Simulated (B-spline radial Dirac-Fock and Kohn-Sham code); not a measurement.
# Elastic scattering of 517 eV electrons by neutral berkelium

Model: relativistic (Dirac) partial waves in the static field of the Dirac-Fock atom with Furness-McCarthy exchange, without polarisation or absorption potentials. Program: an atomic code on a B-spline grid.

| θ (°) | dσ/dΩ (Å²/sr) | Sherman function |
| --- | --- | --- |
| 0 | 64.6 | 0.000 |
| 10 | 7.48 | 0.002 |
| 20 | 1.48 | 0.029 |
| 30 | 0.524 | 0.017 |
| 40 | 0.0786 | -0.224 |
| 50 | 0.198 | 0.000 |
| 60 | 0.280 | 0.100 |
| 70 | 0.103 | 0.249 |
| 80 | 0.00449 | -0.795 |
| 90 | 0.110 | -0.246 |
| 100 | 0.167 | -0.162 |
| 110 | 0.0693 | -0.185 |
| 120 | 0.00100 | -0.469 |
| 130 | 0.0468 | 0.075 |
| 140 | 0.0638 | 0.031 |
| 150 | 0.00976 | -0.100 |
| 160 | 0.0572 | -0.053 |
| 170 | 0.258 | -0.010 |
| 180 | 0.380 | 0.000 |

The total elastic cross section is 4.64 Å², the first transport cross section 1.11 Å² and the second, weighted with (3/2) sin²θ, 1.51 Å². The mean deflection is ⟨1 − cos θ⟩ = 0.239, and 11 % of the collisions scatter beyond 90°.

On this grid of angles the cross section has minima near 40°, 80°, 120°, 150°, from interference among the few low partial waves with large phase shifts.

Values without a named source are computed, but for edge energies of neutral atoms, which are taken from tables.
